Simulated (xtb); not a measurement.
H6AlO2Si2, doublet, geometry from GFN2-xTB (such geometries of metal compounds can be far from the true shape) (the spin is typed, not shown lowest); GFN2-xTB in xtb 6.7.1.

This input is right and runs as meant.

Here is a job for xtb.
```
$ xtb mol.xyz --gfn 2 --chrg 0 --uhf 1 --json

# file mol.xyz
11

Al    -0.02698009    -0.40702412     0.04274690
O     -1.39877031     0.07977984     0.89955735
Si    -2.72988943     0.55834387     1.73074908
H     -2.74818189    -0.22675223     2.96476467
H     -3.87857814     0.26998013     0.87225771
H     -2.57225849     1.98996200     1.98552104
O      1.38427311    -0.29244768    -0.87818295
Si     2.75557733    -0.17311954    -1.77079069
H      2.54611838    -0.99960202    -2.95937437
H      3.84060494    -0.67649878    -0.92880390
H      2.91938344     1.24242671    -2.10048748
```

It converges to -15.91923 Eh.

Edit:
```diff
-$ xtb mol.xyz --gfn 2 --chrg 0 --uhf 1 --json
+$ xtb mol.xyz --gfn 3 --chrg 0 --uhf 1 --json
```

Q: What happens when this is run?

A: --gfn 3 names no method. The program accepts it and gives the same energy as the correct input, -15.91923 Eh, so here the slip does no harm.

Edit:
```diff
-$ xtb mol.xyz --gfn 2 --chrg 0 --uhf 1 --json
+$ xtb mol.xyz --gfn 2 --chrg 1 --uhf 1 --json
```

Q: Predict the outcome of the edited job.

A: The charge was typed as 1. The run ends without an error, but with the wrong result: -15.47592 Eh against -15.91923 Eh for the correct input (278.2 kcal/mol). Signs: gap 0.28 eV in place of 3.92 eV; gradient norm 0.110 Eh/bohr in place of 0.000 Eh/bohr.

Edit:
```diff
-H     -3.87857814     0.26998013     0.87225771
+H    -3,87857814    0.26998013    0.87225771
```

Q: Predict the outcome of the edited job.

A: A coordinate of atom 5 has a decimal comma. The run ends without an error, but with the wrong result: -15.39925 Eh against -15.91923 Eh for the correct input (326.3 kcal/mol). Signs: gap 3.42 eV in place of 3.92 eV; gradient norm 2.768 Eh/bohr in place of 0.000 Eh/bohr.

Edit:
```diff
-$ xtb mol.xyz --gfn 2 --chrg 0 --uhf 1 --json
+$ xtb mol.xyz --gfn 2 --uhf 1 --json
+# file .CHRG
+1
+
```

Q: What does the program do after this edit?

A: A .CHRG file left from another job sets the charge, as no --chrg was typed. The run ends without an error, but with the wrong result: -15.47592 Eh against -15.91923 Eh for the correct input (278.2 kcal/mol). Signs: gap 0.28 eV in place of 3.92 eV; gradient norm 0.110 Eh/bohr in place of 0.000 Eh/bohr.
